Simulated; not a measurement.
```yaml
crystal:
  periodic: [false, false, false]
  atoms:
    - {symbol: Sb, position_ang: [-0.005344, 0.005462, 0.738926]}
    - {symbol: H, position_ang: [1.416503, -0.029903, -0.235875]}
    - {symbol: H, position_ang: [-0.681192, 1.237419, -0.260405]}
    - {symbol: H, position_ang: [-0.729967, -1.212978, -0.242647]}
basis:
  gaussian: {orbitals: STO-3G}
hamiltonian: {xc: {name: B3LYP-D3}}
scf: {lower_state_search: off}
```

```sh
$ dft run in.yaml --threads 2 --pin off --events-out ev --progress --plain --max-ram 4352MiB
```

Shortened log:

```
Error: YAML parse error: error: line 10 column 19: hamiltonian.xc: no functional is named "B3LYP-D3"; the names, which are not case-sensitive, are SVWN5, SPW92, PBE, PBE0, PBEsol, revPBE, revPBE0, RPBE, rPW86-PBE, HSE06, wPBEh, LC-wPBE, HISS, HF, BLYP, B3LYP, B3LYP5, BHLYP, CAM-B3LYP, r2SCAN, r2SCANh, r2SCAN0, r2SCAN50, B97, wB97, wB97X, wB97X-V, B97M-V, wB97M-V, B2PLYP, B2GP-PLYP, PBE0-DH, PBE-QIDH
 8 | basis:
 9 |   gaussian: {orbitals: STO-3G}
10 | hamiltonian: {xc: {name: B3LYP-D3}}
11 | scf: {lower_state_search: off}
```

(1) What is wrong with this run?

Answers

(1) The method's name isn't one that the program takes here. The program refused the input.

The run behind this (4 atoms in its input) lasted 0.05 s of wall time on 2 threads of Intel Xeon 6975P-C. The host was shared, so the time is rough. The program was a development build.
